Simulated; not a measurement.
Question: The mean radii <r> (bohr) of the occupied orbitals of an atom or ion are listed with their occupations. All-electron calculation, Dirac Kohn-Sham, BLYP, spin-unpolarised, spherical densities, point nucleus. Program: a radial shooting solver on a logarithmic mesh with Libxc functionals.

| orbital | occ. | <r> |
|---|---|---|
| 1s1/2 | 2 | 0.01119 |
| 2s1/2 | 2 | 0.04608 |
| 2p1/2 | 2 | 0.03659 |
| 2p3/2 | 4 | 0.04863 |
| 3s1/2 | 2 | 0.1211 |
| 3p1/2 | 2 | 0.1129 |
| 3p3/2 | 4 | 0.1344 |
| 3d3/2 | 4 | 0.1151 |
| 3d5/2 | 6 | 0.1211 |
| 4s1/2 | 2 | 0.2607 |
| 4p1/2 | 2 | 0.2574 |
| 4p3/2 | 4 | 0.2977 |
| 4d3/2 | 4 | 0.2904 |
| 4d5/2 | 6 | 0.3016 |
| 4f5/2 | 6 | 0.2827 |
| 4f7/2 | 8 | 0.2880 |
| 5s1/2 | 2 | 0.5248 |
| 5p1/2 | 2 | 0.5388 |
| 5p3/2 | 4 | 0.6224 |
| 5d3/2 | 4 | 0.6732 |
| 5d5/2 | 6 | 0.7009 |
| 6s1/2 | 2 | 1.140 |
| 6p1/2 | 2 | 1.255 |
| 6p3/2 | 4 | 1.518 |
| 5f5/2 | 6 | 0.9256 |
| 5f7/2 | 8 | 0.9544 |
| 7s1/2 | 2 | 2.831 |

Name the element and its charge. Open shells, if any, fill j = l - 1/2 first.

Answer: Z = 104, rutherfordium, charge +2: Rf2+ in [Rn] 5f14 7s2. The 1s radius gives Z: for a bare nucleus <r> = (2 gamma + 1)/(2Z) with gamma = sqrt(1 - (Z/c)^2), 0.01107 bohr for Z = 104, and screening makes it slightly larger (0.01119 here). The occupations add up to 102, and the charge is Z minus that.

Cost: the run behind this needed 0.2 s of wall time on one thread (processor not recorded).
